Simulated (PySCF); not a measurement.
Choosing a molecule for a target property.

Each SMILES stands for a single optimised conformer of the isolated species, non-relativistic unless stated; the electronic structure was computed with PySCF and density fitting.

The conformers computed, where there is a choice (atom-mapped SMILES and torsion angles):
- `[CH2:1]=[CH:2][CH2:3][C:4](=[CH2:5])[C:6]([CH3:7])=[O:8]`: C1–C2–C3–C4 -130°, C2–C3–C4–C5 -103°, C3–C4–C6–C7 7°
- `[CH2:1]=[CH:2]/[CH:3]=[C:4]1\[CH2:5][C@H:6]1[CH2:7][OH:8]`: C1–C2–C3–C4 179°, C5–C6–C7–O8 -79°, H–O8–C7–C6 -56°
- `[CH3:1][S:2][CH2:3][PH:4][SiH3:5]`: C1–S2–C3–P4 -64°, S2–C3–P4–Si5 -167°
- `[CH2:1]=[CH:2][C@@H:3]1[CH:4]=[CH:5][O:6][C@@H:7]1[CH3:8]`: C1–C2–C3–C4 -128°
- `[CH2:1]=[CH:2][C:3]([CH:4]=[CH2:5])=[CH:6][CH2:7][OH:8]`: C1–C2–C3–C4 18°, C2–C3–C4–C5 42°, C3–C6–C7–O8 179°, H–O8–C7–C6 -57°
- `[CH2:1]=[CH:2]/[CH:3]=[CH:4]\[CH:5]=[CH:6]\[CH2:7][OH:8]`: C1–C2–C3–C4 179°, C3–C4–C5–C6 179°, C5–C6–C7–O8 -9°, H–O8–C7–C6 -56°

(1) Wanted: lowest singlet excitation between 5.1 eV and 5.4 eV (TDDFT PBE0/def2-SVPD) and dipole moment below 2 D (PBE0/def2-SVPD), at GFN2-xTB geometries. Which candidate meets both?
A. `C=CCC(=C)C(C)=O`
B. `C=C/C=C1\C[C@H]1CO`
C. `CSCP[SiH3]`
D. `C=C[C@@H]1C=CO[C@@H]1C`
E. `FC1(F)C(F)(F)C1(F)F`

(2) Wanted: static isotropic polarisability between 60 au and 90 au (PBE0/def2-SVPD) and HOMO–LUMO gap below 5.7 eV (PBE0/def2-SVPD), at GFN2-xTB geometries. Which candidate meets both?
A. `C=CCC(=C)C(C)=O`
B. `FC1(F)C(F)(F)C1(F)F`
C. `C=C[C@@H]1C=CO[C@@H]1C`
D. `C=C/C=C\C=C\CO`
E. `C1[C@H](/C1=C/C=C)CO`
F. `CSCP[SiH3]`
G. `C=CC(C=C)=CCO`

(3) Wanted: HOMO energy above -6.3 eV (PBE0/def2-SVPD) and electronic spatial extent ⟨r²⟩ about the centre of nuclear charge below 1400 bohr² (PBE0/def2-SVPD), at GFN2-xTB geometries. Which candidate meets both?
A. `FC1(F)C(F)(F)C1(F)F`
B. `C=CCC(=C)C(C)=O`
C. `C=C/C=C1\C[C@H]1CO`
D. `C=C[C@@H]1C=CO[C@@H]1C`
E. `CSCP[SiH3]`

Results:

(1) D. Computed values:
```csv
species,lowest singlet excitation,dipole moment
C=CCC(=C)C(C)=O,3.66 eV,3.10 D
CSCP[SiH3],5.04 eV,1.05 D
C=C[C@@H]1C=CO[C@@H]1C,5.23 eV,0.88 D
C=C/C=C1\C[C@H]1CO,5.58 eV,1.48 D
FC1(F)C(F)(F)C1(F)F,7.04 eV,0.00 D
```

(2) A. Computed values:
```
               species  static isotropic polarisability  HOMO–LUMO gap
   FC1(F)C(F)(F)C1(F)F                          39.8 au        8.90 eV
C=C[C@@H]1C=CO[C@@H]1C                          84.3 au        6.25 eV
       C=CCC(=C)C(C)=O                          86.7 au        5.57 eV
         C=CC(C=C)=CCO                          95.3 au        5.37 eV
  C1[C@H](/C1=C/C=C)CO                          97.3 au        5.78 eV
            CSCP[SiH3]                         103.8 au        6.35 eV
        C=C/C=C\C=C\CO                         108.6 au        4.84 eV
```

(3) D. Computed values:
| species | HOMO energy | electronic spatial extent ⟨r²⟩ about the centre of nuclear charge |
| --- | --- | --- |
| FC1(F)C(F)(F)C1(F)F | -9.81 eV | 904 bohr² |
| C=CCC(=C)C(C)=O | -7.29 eV | 1083 bohr² |
| C=C/C=C1\C[C@H]1CO | -6.64 eV | 1500 bohr² |
| CSCP[SiH3] | -6.40 eV | 1268 bohr² |
| C=C[C@@H]1C=CO[C@@H]1C | -6.24 eV | 964 bohr² |

Time and hardware: 7 timed runs behind this (TDDFT PBE0/def2-SVPD; inputs of 9 to 18 atoms) took 22 s to 1.8 min of wall time each (median 55 s), on one thread of various Arm Neoverse and Intel Xeon processors (where recorded). Some hosts were shared with other jobs.
